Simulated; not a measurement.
One change: `BC(C)C=O` becomes `BCC(B)C`.

PBE0-D4/def2-TZVP geometries, multiplicity 1. Each molecule was computed in one conformer, which needn't be the lowest.

| property | `BC(C)C=O` |
| --- | --- |
| LUMO energy (B3LYP/def2-TZVPP) / eV | -0.78 |
| HOMO energy (B3LYP/def2-TZVPP) / eV | -7.21 |
| size of the dipole moment (PBE/def2-TZVPP) / D | 2.64 |
| LUMO energy (PBE0/def2-TZVPP) / eV | -0.50 |
| HOMO–LUMO gap (PBE0/def2-TZVPP) / eV | 6.95 |
| HOMO energy (PBE/def2-TZVPP) / eV | -5.86 |

(1) Give the same properties after the change, and the shifts. (Estimate.)

Answers

(1) The program gave:
| property | `BCC(B)C` | shift |
| --- | --- | --- |
| LUMO energy (B3LYP/def2-TZVPP) / eV | -0.52 | 0.26 |
| HOMO energy (B3LYP/def2-TZVPP) / eV | -7.93 | -0.72 |
| size of the dipole moment (PBE/def2-TZVPP) / D | 1.18 | -1.46 |
| LUMO energy (PBE0/def2-TZVPP) / eV | -0.32 | 0.18 |
| HOMO–LUMO gap (PBE0/def2-TZVPP) / eV | 7.83 | 0.88 |
| HOMO energy (PBE/def2-TZVPP) / eV | -7.00 | -1.14 |

With PBE0 the HOMO falls by 0.71 eV and the LUMO rises by 0.18 eV, so the gap widens by about 0.89 eV. PBE moves the HOMO by -1.14 eV and ωB97M-V by -0.51 eV. Dipoles are sizes alone; their direction can turn.

Positive LUMOs are unbound, so they and the gaps depend on the basis.

B3LYP here is the variant with VWN-RPA as its local correlation; programs differ in this.

Wall-clock times of runs on species here (12 to 15 atoms): PBE0-D4/def2-TZVPP single point (2 runs), 2.3 to 2.6 s each; B97M-V/def2-TZVPP single point, 9 s; PBE0-D4/def2-TZVP relaxation (2 runs), 25 to 34 s each; PBE0-D4/def2-TZVP vibrational analysis, 2.3 min. They ran on 4 threads of Arm Neoverse V1 or Intel Xeon Platinum 8488C. The hosts were shared, so the times are rough. The program was a development build.
